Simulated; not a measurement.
Ionisation of the seaborgium ion Sg+, [Rn] 5f14 6d3 7s2, to [Rn] 5f14 6d3 7s1 as the strength of local exchange is varied. Calculated with a radial shooting solver on a logarithmic mesh with Libxc functionals: scalar-relativistic Kohn-Sham, Slater X-alpha exchange (alpha = 2/3 is LDA exchange), no correlation, spin-polarised, spherical densities, point nucleus; open shells are filled with parallel spins first (spin-orbit coupling, left out, can overturn this in heavy ions).

| alpha | E(Sg+) (hartree) | exchange (hartree) | IE (eV) | -e of the level emptied (eV) | <r> of it (bohr) |
|---|---|---|---|---|---|
| 0.666 | -40502.3896 | -583.6608 | 15.477 | 12.284 (7s) | 2.862 |
| 0.667 | -40503.2760 | -584.5505 | 15.483 | 12.290 (7s) | 2.862 |
| 0.686 | -40520.1220 | -601.4630 | 15.604 | 12.421 (7s) | 2.854 |
| 0.823 | -40641.8072 | -723.8374 | 16.502 | 13.390 (7s) | 2.795 |
| 0.915 | -40723.7365 | -806.4360 | 17.128 | 14.071 (7s) | 2.757 |
| 0.928 | -40735.3272 | -818.1347 | 17.218 | 14.169 (7s) | 2.752 |
| 1.013 | -40811.1976 | -894.7923 | 17.815 | 14.822 (7s) | 2.717 |
| 1.029 | -40825.4954 | -909.2541 | 17.930 | 14.947 (7s) | 2.710 |

NIST Atomic Spectra Database: 17.1 +/- 0.5 eV (semi-empirical). The Delta-SCF value meets it near alpha = 0.91. Open shells are spherical and high-spin; term and fine-structure splittings are not resolved. Spin-orbit splitting is averaged out at the scalar-relativistic level.

Run times: 16 timed runs behind this took 0.4 to 0.42 s of wall time each (median 0.41 s), on one thread (processor not recorded).
